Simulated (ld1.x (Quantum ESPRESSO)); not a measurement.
Building the PAW potential for plutonium (Pu) (PBE, scalar-relativistic).

- Element: plutonium (Pu)
- Generator: ld1.x (Quantum ESPRESSO) 7.5
- Type: PAW
- Functional: PBE
- Relativity: scalar-relativistic
- Frozen core: [Xe] 4f14 5d10 6s2
- Valence charge: 14
- Reference configuration: 5f6 6p6 6d0 7s2 7p0
- Partial waves: 7s (bound): rcut 2.80, rcutus 3.05 bohr; 7s channel at 0.6 Ry: rcut 2.80, rcutus 3.05 bohr; 6p (bound): rcut 2.30, rcutus 2.65 bohr; 7p (bound, empty): rcut 2.30, rcutus 2.65 bohr; 6d (bound, empty): rcut 3.35, rcutus 4.55 bohr; 6d channel at 0.45 Ry: rcut 3.35, rcutus 4.55 bohr; 5f (bound): rcut 1.40, rcutus 1.60 bohr; 5f channel at 0.8 Ry: rcut 1.40, rcutus 1.60 bohr
- Local potential: all-electron potential smoothed inside 4.00 bohr (lloc = -1)
- Core correction: Bessel-smoothed model core inside 0.75 bohr
- Augmentation charge: BESSEL, radius 1.25 bohr

All-electron outer shells of the reference configuration (PBE, scalar-relativistic, ld1.x):

```json
{"shell": "5d", "level (eV)": "-105.97", "outermost node (bohr)": "0.41", "outermost maximum (bohr)": "0.76"}
{"shell": "6s", "level (eV)": "-49.01", "outermost node (bohr)": "0.75", "outermost maximum (bohr)": "1.29"}
{"shell": "6p", "level (eV)": "-22.38", "outermost node (bohr)": "0.85", "outermost maximum (bohr)": "1.56"}
{"shell": "7s", "level (eV)": "-3.85", "outermost node (bohr)": "1.69", "outermost maximum (bohr)": "3.47"}
{"shell": "5f", "level (eV)": "-1.97", "outermost node (bohr)": "0.42", "outermost maximum (bohr)": "0.99"}
{"shell": "6d", "level (eV)": "-1.32", "outermost node (bohr)": "1.03", "outermost maximum (bohr)": "2.48"}
{"shell": "7p", "level (eV)": "-0.96", "outermost node (bohr)": "2.19", "outermost maximum (bohr)": "5.18"}
```

Question: Does this generation succeed?

Answer: No. ld1.x (Quantum ESPRESSO) 7.5 stopped with "compute_chi: n is too large": near the origin the numerical χ = (ε − T − V_loc)φ did not join its small-r series within 0.05 bohr.

Cost: the calculation behind this lasted 0.31 s of wall time on one thread (processor not recorded).
